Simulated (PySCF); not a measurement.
aniline (C6H7N), singlet, geometry from GFN2-xTB. Base run: MP2/STO-3G (PySCF).

Here is a job for PySCF.
```python
from pyscf import gto, scf, mp

mol = gto.M(
    atom='''
N     2.26898850   -0.34589154    0.26581677
C     0.91756321   -0.12718200    0.07978234
C     0.32384857    1.05784892    0.51488921
C    -1.03918263    1.24264988    0.39414758
C    -1.83576132    0.25579586   -0.16255361
C    -1.25309513   -0.92291663   -0.59783701
C     0.10910245   -1.11615687   -0.48096117
H     2.68780582   -1.05943881   -0.30846466
H     2.83930297    0.47425910    0.39407885
H     0.94292242    1.83040004    0.94949780
H    -1.48309267    2.16698132    0.73495964
H    -2.90066566    0.40457570   -0.25771264
H    -1.86492136   -1.69850304   -1.03570909
H     0.56087799   -2.03726852   -0.82217146
''',
    basis='sto-3g',
    verbose=4,
)

mf = scf.RHF(mol)
mf.kernel()

pt = mp.MP2(mf, frozen=7)
pt.kernel()
print('E(MP2) = %.10f' % pt.e_tot)
```

Variants of this job, named by their change:

| change | basis functions | E (Eh) | MP2 correlation (Eh) | SCF-reference HOMO (eV) | SCF-reference HOMO-LUMO gap (eV) | SCF-reference dipole (D) |
|---|---|---|---|---|---|---|
| base | 42 | -282.59430 | -0.38595 | -6.12 | 13.66 | 1.46 |
| basis = 6-31G | 77 | -286.25025 | -0.62025 | -7.79 | 11.89 | 1.63 |
| basis = pcseg-0 | 77 | -285.56346 | -0.62925 | -8.03 | 11.89 | 1.62 |
| basis = 3-21G | 77 | -284.76197 | -0.62075 | -7.80 | 12.00 | 1.69 |
| basis = def2-SV(P) | 112 | [?] | [?] | [?] | [?] | [?] |
| basis = 6-31G* | 112 | -286.63736 | -0.90852 | -7.71 | 11.86 | 1.57 |
| basis = cc-pVDZ | 133 | -286.70760 | -0.94996 | -7.78 | 11.69 | 1.60 |
| basis = def2-SVP | 133 | -286.47431 | -0.94796 | -7.89 | 11.69 | 1.59 |
| basis = pcseg-1 | 133 | [?] | [?] | [?] | 11.51 | 1.55 |
| basis = pc-1 | 133 | -286.61266 | -0.95297 | -7.99 | 11.51 | 1.56 |
| basis = 6-31G** | 133 | -286.69664 | -0.95029 | -7.71 | 11.85 | 1.55 |
| basis = 6-31+G* | [?] | [?] | [?] | [?] | [?] | [?] |

### Question
What belongs in the gaps?

### Answer

- basis = def2-SV(P), E (Eh): -286.39992
- basis = def2-SV(P), MP2 correlation (Eh): -0.90103
- basis = def2-SV(P), SCF-reference HOMO (eV): -7.92
- basis = def2-SV(P), SCF-reference HOMO-LUMO gap (eV): 11.71
- basis = def2-SV(P), SCF-reference dipole (D): 1.61
- basis = pcseg-1, E (Eh): -286.60884
- basis = pcseg-1, MP2 correlation (Eh): -0.95353
- basis = pcseg-1, SCF-reference HOMO (eV): -7.98
- basis = 6-31+G*, basis functions: 140
- basis = 6-31+G*, E (Eh): -286.65788
- basis = 6-31+G*, MP2 correlation (Eh): -0.91861
- basis = 6-31+G*, SCF-reference HOMO (eV): -7.91
- basis = 6-31+G*, SCF-reference HOMO-LUMO gap (eV): 9.86
- basis = 6-31+G*, SCF-reference dipole (D): 1.53

Totals compare only among sets that treat the same electrons; sets with core potentials leave the core out.
